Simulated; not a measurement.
Ionisation ladder of cerium, from Ce I to Ce XXII. Each ion is in the ground configuration listed by NIST, and IE = E(next ion) - E(this ion). Method: scalar-relativistic Kohn-Sham, exchange-only LDA, spin-polarised, spherical densities, point nucleus; open shells are filled with parallel spins first (spin-orbit coupling, left out, can overturn this in heavy ions); computed with a radial shooting solver on a logarithmic mesh with Libxc functionals.

| species | configuration | E (hartree) | IE, Delta-SCF (eV) | -e(HOMO) (eV) | HOMO | IE, NIST (eV) | kind | error (eV) |
|---|---|---|---|---|---|---|---|---|
| Ce I | [Xe] 4f1 5d1 6s2 | -8848.2964 | 5.206 | 2.562 | 5d up | 5.539 | exp. | -0.332 |
| Ce II | [Xe] 4f1 5d2 | -8848.1050 | 9.350 | 7.051 | 5d up | 10.96 | semi-emp. | -1.606 |
| Ce III | [Xe] 4f2 | -8847.7615 | 19.653 | 12.207 | 4f up | 20.197 | semi-emp. | -0.544 |
| Ce IV | [Xe] 4f1 | -8847.0392 | 36.481 | 27.572 | 4f up | 36.91 | semi-emp. | -0.425 |
| Ce V | [Xe] | -8845.6986 | 64.932 | 58.630 | 5p | 65.6 | semi-emp. | -0.618 |
| Ce VI | [Kr] 4d10 5s2 5p5 | -8843.3124 | 77.788 | 71.338 | 5p down | 78 | semi-emp. | +0.188 |
| Ce VII | [Kr] 4d10 5s2 5p4 | -8840.4537 | 90.810 | 84.325 | 5p down | 91 | theory | -0.190 |
| Ce VIII | [Kr] 4d10 5s2 5p3 | -8837.1165 | 108.57 | 101.51 | 5p up | 106 | theory | +2.6 |
| Ce IX | [Kr] 4d10 5s2 5p2 | -8833.1265 | 122.93 | 115.76 | 5p up | 125 | theory | -2.1 |
| Ce X | [Kr] 4d10 5s2 5p1 | -8828.6089 | 137.38 | 130.20 | 5p up | 140 | theory | -2.6 |
| Ce XI | [Kr] 4d10 5s2 | -8823.5604 | 174.78 | 167.14 | 5s | 172 | theory | +2.8 |
| Ce XII | [Kr] 4d10 5s1 | -8817.1376 | 192.88 | 185.04 | 5s up | 192.2 | semi-emp. | +0.6 |
| Ce XIII | [Kr] 4d10 | -8810.0493 | 311.19 | 296.65 | 4d | 312 | theory | -0.8 |
| Ce XIV | [Kr] 4d9 | -8798.6131 | 340.91 | 326.06 | 4d down | 340 | theory | +0.9 |
| Ce XV | [Kr] 4d8 | -8786.0851 | 371.22 | 356.09 | 4d down | 371 | theory | +0.2 |
| Ce XVI | [Kr] 4d7 | -8772.4429 | 402.09 | 386.70 | 4d down | 403 | theory | -0.9 |
| Ce XVII | [Kr] 4d6 | -8757.6663 | 433.46 | 417.84 | 4d down | 435 | theory | -1.5 |
| Ce XVIII | [Kr] 4d5 | -8741.7370 | 474.48 | 458.13 | 4d up | 472 | theory | +2.5 |
| Ce XIX | [Kr] 4d4 | -8724.3003 | 507.86 | 491.24 | 4d up | 509 | theory | -1.1 |
| Ce XX | [Kr] 4d3 | -8705.6367 | 541.79 | 524.91 | 4d up | 543 | theory | -1.2 |
| Ce XXI | [Kr] 4d2 | -8685.7263 | 576.22 | 559.10 | 4d up | 579 | theory | -2.8 |
| Ce XXII | [Kr] 4d1 | -8664.5507 | 611.10 | 593.77 | 4d up | 613 | theory | -1.9 |

Reference values: NIST Atomic Spectra Database (exp. = measured, semi-emp. = semi-empirical, theory = theoretical value adopted there). Errors are taken from the NIST values before rounding. The ionisation energy per charge of the ion left behind rises most, in proportion, at Ce XIII ([Kr] 4d10), from 16.073 to 23.938 eV. Against the entries that are not theoretical the mean signed error is -3.6 % and the largest -14.7 %. Open shells are spherical and high-spin; term and fine-structure splittings are not resolved. Spin-orbit splitting is averaged out at the scalar-relativistic level.

Run times: 23 timed runs behind this took 0.17 to 0.3 s of wall time each (median 0.23 s), on one thread (processor not recorded).
